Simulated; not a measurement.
Reactions of C2H6BF, SMILES `CB(C)F`.

Gas-phase electronic energies from the program, PBE0-D4/def2-TZVP geometries. CCSD(T)/CBS adds triple-zeta CCSD(T) − MP2 to the extrapolated MP2 energy (def2 sets, frozen cores). This one scheme is used for every species. Functionals use def2-TZVPP. For Se, Ti outer-core shells are correlated without core-valence functions, which leaves a few kJ/mol of doubt a bond. Scalar relativity is left out up to krypton. One conformer a species, not always the lowest.

| reaction | CCSD(T)/CBS(def2) (eV) |
| --- | --- |
| `CB(C)F` + H₂O → `CB(O)F` + CH₄ | -1.45 |
| `CB(C)F` + `CC(N)S` → `CSC(C)N` + `CBF` | ? |
| `CB(C)F` + `CCO[SiH3]` → `CCOB(C)F` + `C[SiH3]` | -0.54 |
| `CB(C)F` + `C[SeH]` → `C[Se]B(C)F` + CH₄ | ? |
| `CB(C)F` + `CB(O)O` → `COB(C)O` + `CBF` | 1.01 |
| `CB(C)F` + `O[SiH3]` → `CB(C)O[SiH3]` + H–F | 0.11 |
| `CB(C)F` + NH₃ → `CB(N)F` + CH₄ | ? |
| `CB(C)F` + `N[SiH3]` → `CB(C)N[SiH3]` + H–F | 0.21 |
| `CB(C)F` + `[OH][Ti]([OH])([F])[F]` → `C[O][Ti]([OH])([F])[F]` + `CBF` | 0.94 |
| `CB(C)F` + `BC=C` → `C=CBB(C)F` + CH₄ | 0.32 |

Problem. Fill in the missing values. (An estimate is asked.)

Solution. The program gave: `CB(C)F` + `CC(N)S` → `CSC(C)N` + `CBF`: +0.47 eV; `CB(C)F` + `C[SeH]` → `C[Se]B(C)F` + CH₄: -0.71 eV; `CB(C)F` + NH₃ → `CB(N)F` + CH₄: -1.25 eV.

Largest T1 diagnostic: 0.023, for `[OH][Ti]([OH])([F])[F]`.

Wall-clock times of runs on species here: PBE0-D4/def2-TZVP vibrational analysis (21 runs), 0.8 s to 5.7 min each. They ran on 2 to 4 threads of various AMD EPYC and Arm Neoverse processors (where recorded), plus one NVIDIA H100 GPU for one of the runs. Some shared hosts and GPUs; development build.
